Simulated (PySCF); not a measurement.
These are ωB97X-D3(BJ)/def2-TZVP // PBE0-D3(BJ)/def2-TZVP (PySCF) values and carry that method's errors. Gas-phase values, no solvent. Excitations are Tamm–Dancoff values on a coarser integration grid. The basis has no diffuse functions, so Rydberg states are missing or too high.

Reference species (SMILES): `[SiH2]=C1[SiH2][SiH2]1` (neutral, multiplicity 1).

The S1–T1 gap (TDA) is 1.23 eV and the S1 oscillator strength is 0.006. The dipole moment is 2.05 D.

After one change: the S1–T1 gap (TDA) rises by 0.84 eV; the S1 oscillator strength is nearly the same; the dipole moment falls by 0.81 D.

### Question
Which change was made? The new species is one of these.
A) `C1=[SiH][SiH2][SiH2]1`
B) `[SiH2]=C=[SiH][SiH3]`
C) `C[Si]1=[SiH][SiH2]1`
D) `C1[SiH]=[SiH][SiH2]1`

### Answer
A, `C1=[SiH][SiH2][SiH2]1`
